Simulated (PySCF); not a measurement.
TDDFT excited states: C10H9NO5W

Compound: W(CNtBu)(CO)5, C₁₀H₉NO₅W (singlet state).
SMILES: `CC(C)(C)[N+]#[C-]->[W](<-[C-]#[O+])(<-[C-]#[O+])(<-[C-]#[O+])(<-[C-]#[O+])<-[C-]#[O+]`

Method used: TDDFT CAM-B3LYP/def2-SVPD, vertical, gas phase, core orbitals frozen in the response, def2 core potentials past Kr (PySCF 2.14.0, density-fitted response routines). Isolated species at its PBE0-D3(BJ)/def2-SVP geometry, gas phase. Spin–orbit coupling is left out.

Q: Predict the UV-vis stick spectrum at this level.

A: 

```json
{"state": "S1", "λ (nm)": "358.5", "E (eV)": "3.46", "f": "0.0000", "main configurations (H = HOMO, L = LUMO)": "H-1/H→L+1/L+2 (98%)"}
{"state": "S2", "λ (nm)": "357.5", "E (eV)": "3.47", "f": "0.0000", "main configurations (H = HOMO, L = LUMO)": "H-1/H→L+1/L+2 (≥50%), H-2→L (46%)"}
{"state": "S3", "λ (nm)": "350.2", "E (eV)": "3.54", "f": "0.0038", "main configurations (H = HOMO, L = LUMO)": "H-1/H→L (69%), H-2→L+1/L+2 (28%)"}
{"state": "S4", "λ (nm)": "350.1", "E (eV)": "3.54", "f": "0.0039", "main configurations (H = HOMO, L = LUMO)": "H-1/H→L (70%), H-2→L+1/L+2 (27%)"}
{"state": "S5", "λ (nm)": "338.8", "E (eV)": "3.66", "f": "0.0000", "main configurations (H = HOMO, L = LUMO)": "H-2→L (53%), H-1/H→L+1/L+2 (≥44%)"}
{"state": "S6", "λ (nm)": "336.2", "E (eV)": "3.69", "f": "0.0000", "main configurations (H = HOMO, L = LUMO)": "H-1/H→L+1/L+2 (≥93%)"}
{"state": "S7", "λ (nm)": "317.4", "E (eV)": "3.91", "f": "0.032", "main configurations (H = HOMO, L = LUMO)": "H-1/H→L+1/L+2 (≥88%)"}
{"state": "S8", "λ (nm)": "301.5", "E (eV)": "4.11", "f": "0.012", "main configurations (H = HOMO, L = LUMO)": "H-1/H→L+3 (55%), H-2→L+1/L+2 (29%), H-1/H→L (14%)"}
{"state": "S9", "λ (nm)": "301.4", "E (eV)": "4.11", "f": "0.012", "main configurations (H = HOMO, L = LUMO)": "H-1/H→L+3 (55%), H-2→L+1/L+2 (29%), H-1/H→L (14%)"}
```

Triplets, Tamm–Dancoff:

```tsv
state	E (eV)	λ (nm)	main configurations (H = HOMO, L = LUMO)
T1	3.20	387.9	H-1/H→L (≥87%)
T2	3.20	387.8	H-1/H→L (≥87%)
T3	3.32	373.8	H-1/H→L+1/L+2 (≥68%), H-2→L (27%)
```

The lowest singlet lies at 3.46 eV (359 nm, ultraviolet) and is dark (f under 0.0005); its leading configuration is HOMO-1/HOMO→LUMO+1/LUMO+2 (98%). The most intense listed level is S7 at 3.91 eV (317 nm, f = 0.032), 0.45 eV above S1. S3/S4 and S8/S9 lie within about 0.01 eV of each other in each set. For S1 the Löwdin share of tungsten is 48% in HOMO and at most 11% in LUMO+1; for S7 the Löwdin share of tungsten is 48% in HOMO and at most 11% in LUMO+2. Orbital energies (eV): HOMO-3 -11.48, HOMO-2 -7.57, HOMO-1 -7.33, HOMO -7.33, LUMO -0.47, LUMO+1 -0.31, LUMO+2 -0.31. Weighted by f, the mean energy of these states is 3.94 eV. No computed singlet lies in the visible range (380 to 750 nm); the lowest, at 359 nm, stands 0.20 eV above its violet end (3.26 eV); a Tamm–Dancoff triplet lies at 388 nm, without intensity as long as spin–orbit coupling is left out. Orbitals of the list HOMO-3 to LUMO+2 that lie within 0.01 eV of each other are written together with a slash and their weights summed (≥ marks a lower bound); for degenerate orbitals outside that list single weights are arbitrary. The window holds the lowest 10 singlets. The highest level found (4.25 eV, f 0.0000 so far) is left out, since the window may have cut off a degenerate partner.

The run took 3.7 min wall, 7.9 min CPU (grids of density and orbitals included) on 2 threads, Intel Xeon 6975P-C (x86_64), no GPU, shared host with 192 logical CPUs at a one-minute load of 73, and the process peaked at 4.5 GiB of memory.
